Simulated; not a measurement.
Results of a calculation; reference values are marked as such.
The californium ion Cf7+, 91 electrons, occupied as [Rn] 5f5 (the NIST ground configuration). Code: a radial shooting solver on a logarithmic mesh with Libxc functionals. Model: scalar-relativistic Kohn-Sham, PBE, spin-polarised, spherical densities, finite nucleus; open shells are filled with parallel spins first (spin-orbit coupling, left out, can overturn this in heavy ions); Fermi nuclear charge, rms radius 5.84 fm (estimated from 0.836 A^(1/3) + 0.57 fm).

Normalised radial functions P(r) = r R(r), r in bohr:

r,5d down,6s down,5f down
0.001678,0.0002,0.1188,0.0000
0.001937,0.0002,0.1269,0.0000
0.002255,0.0003,0.1351,0.0000
0.002605,0.0005,0.1423,0.0000
0.003032,0.0007,0.1488,0.0000
0.003502,0.0010,0.1534,0.0000
0.004044,0.0015,0.1561,0.0000
0.004708,0.0022,0.1561,0.0000
0.005438,0.0032,0.1525,0.0000
0.00633,0.0048,0.1441,0.0000
0.007311,0.0069,0.1310,0.0001
0.008511,0.0102,0.1107,0.0001
0.009829,0.0146,0.0847,0.0002
0.01144,0.0212,0.0499,0.0004
0.01321,0.0301,0.0101,0.0006
0.01538,0.0431,-0.0380,0.0010
0.01777,0.0600,-0.0871,0.0017
0.02068,0.0842,-0.1390,0.0029
0.02389,0.1145,-0.1831,0.0047
0.02759,0.1533,-0.2159,0.0076
0.03212,0.2045,-0.2308,0.0125
0.03709,0.2629,-0.2188,0.0196
0.04318,0.3334,-0.1727,0.0312
0.04987,0.4043,-0.0963,0.0474
0.05805,0.4756,0.0134,0.0723
0.06704,0.5282,0.1306,0.1054
0.07805,0.5516,0.2438,0.1527
0.09014,0.5258,0.3121,0.2108
0.1049,0.4310,0.3129,0.2857
0.1212,0.2685,0.2289,0.3668
0.14,0.0410,0.0676,0.4508
0.1629,-0.2429,-0.1499,0.5306
0.1882,-0.5064,-0.3392,0.5817
0.2191,-0.7120,-0.4433,0.5900
0.253,-0.7746,-0.3951,0.5370
0.2945,-0.6545,-0.1789,0.4041
0.3401,-0.3602,0.1296,0.2049
0.396,0.0929,0.4502,-0.0683
0.4573,0.5703,0.6255,-0.3589
0.5324,1.0116,0.5793,-0.6582
0.6148,1.2791,0.3037,-0.8933
0.7158,1.3523,-0.1510,-1.0534
0.8266,1.2371,-0.6040,-1.1050
0.9546,1.0021,-0.9490,-1.0631
1.111,0.7078,-1.1112,-0.9395
1.283,0.4518,-1.0651,-0.7753
1.494,0.2459,-0.8620,-0.5827
1.726,0.1200,-0.6072,-0.4078
2.009,0.0476,-0.3571,-0.2525
2.32,0.0166,-0.1839,-0.1439
2.701,0.0044,-0.0758,-0.0696
3.119,0.0010,-0.0267,-0.0301
3.631,0.0002,-0.0069,-0.0102
4.194,0.0000,-0.0015,-0.0030
4.882,0.0000,-0.0002,-0.0006
5.638,0.0000,0.0000,-0.0001

5d down: eigenvalue -231.05 eV, 2 radial nodes at r = 0.143, 0.385 bohr, <r> = 0.759 bohr, 90 % of the charge inside 1.10 bohr. 6s down: eigenvalue -149.64 eV, 5 radial nodes at r = 0.0137, 0.0571, 0.147, 0.321, 0.683 bohr, <r> = 1.22 bohr, 90 % of the charge inside 1.71 bohr. 5f down (empty): eigenvalue -102.13 eV, 1 radial node at r = 0.382 bohr, <r> = 0.990 bohr, 90 % of the charge inside 1.51 bohr.

Run time: the run behind this needed 0.46 s of wall time on one thread (processor not recorded).
